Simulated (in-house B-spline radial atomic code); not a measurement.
Levels of two electrons outside the bare core along the 2-electron series, above the ground level 1s2 J0; labels give the leading configuration and J, and a prime marks the next level of the same label. Computed with an all-electron radial atomic-structure program (B-spline basis): configuration interaction with many-body perturbation theory for the core, Breit and QED.

```csv
ion,Z,first ionisation energy (eV),excitation of 1s2p J2 (eV),core correlation Breit and QED part of 1s2p J2 (eV),excitation of 1s2p J1 (eV),core correlation Breit and QED part of 1s2p J1 (eV),excitation of 1s3p J1 (eV),core correlation Breit and QED part of 1s3p J1 (eV),excitation of 1s2p J0 (eV),core correlation Breit and QED part of 1s2p J0 (eV)
Md99+,101,162057.8,126798,-807.98,119811,-815.6,144122,-825.67,119985,-610.07
No100+,102,?,?,?,?,?,?,?,?,?
Lr101+,103,170105.8,133369,-867.19,125632,-874.76,151274,-886.23,125822,-651.27
Rf102+,104,174258.7,136771,-898.18,128630,-905.68,154964,-917.92,128830,-672.62
Db103+,105,?,?,?,?,?,?,?,?,?
Sg104+,106,182830.8,143816,-963.32,134805,-970.52,162581,-984.51,135025,-717.02
Bh105+,107,187255.7,147464,-997.6,137985,-1004.56,166512,-1019.55,138215,-740.15
Hs106+,108,191780.6,151204,-1032.63,141232,-1039.33,170531,-1055.36,141473,-763.49
Mt107+,109,?,?,?,?,?,?,?,?,?
Ds108+,110,201110.2,158937,-1106.13,147904,-1112.13,178816,-1130.48,148169,-811.85
Rg109+,111,205943.6,162959,-1144.31,151352,-1149.88,183108,-1169.51,151630,-836.48
```

Q: Fill in the row of No100+.

A: first ionisation energy (eV): 166043.2; excitation of 1s2p J2 (eV): 130049; core correlation Breit and QED part of 1s2p J2 (eV): -837.1; excitation of 1s2p J1 (eV): 122696; core correlation Breit and QED part of 1s2p J1 (eV): -844.72; excitation of 1s3p J1 (eV): 147664; core correlation Breit and QED part of 1s3p J1 (eV): -855.46; excitation of 1s2p J0 (eV): 122878; core correlation Breit and QED part of 1s2p J0 (eV): -630.39.

Q: Fill in the row of Db103+.

A: first ionisation energy (eV): 178499.4; excitation of 1s2p J2 (eV): 140252; core correlation Breit and QED part of 1s2p J2 (eV): -930.2; excitation of 1s2p J1 (eV): 131687; core correlation Breit and QED part of 1s2p J1 (eV): -937.58; excitation of 1s3p J1 (eV): 158732; core correlation Breit and QED part of 1s3p J1 (eV): -950.66; excitation of 1s2p J0 (eV): 131897; core correlation Breit and QED part of 1s2p J0 (eV): -694.52.

Q: Fill in the row of Mt107+.

A: first ionisation energy (eV): 196392.0; excitation of 1s2p J2 (eV): 155021; core correlation Breit and QED part of 1s2p J2 (eV): -1068.89; excitation of 1s2p J1 (eV): 144533; core correlation Breit and QED part of 1s2p J1 (eV): -1075.27; excitation of 1s3p J1 (eV): 174626; core correlation Breit and QED part of 1s3p J1 (eV): -1092.42; excitation of 1s2p J0 (eV): 144785; core correlation Breit and QED part of 1s2p J0 (eV): -787.49.

Time and hardware: 11 timed runs behind this needed 27 s to 2 min of wall time each (median 99 s), on one thread of Intel Xeon 6975P-C (Granite Rapids), where recorded. Some hosts were shared with other jobs, which can slow a run.
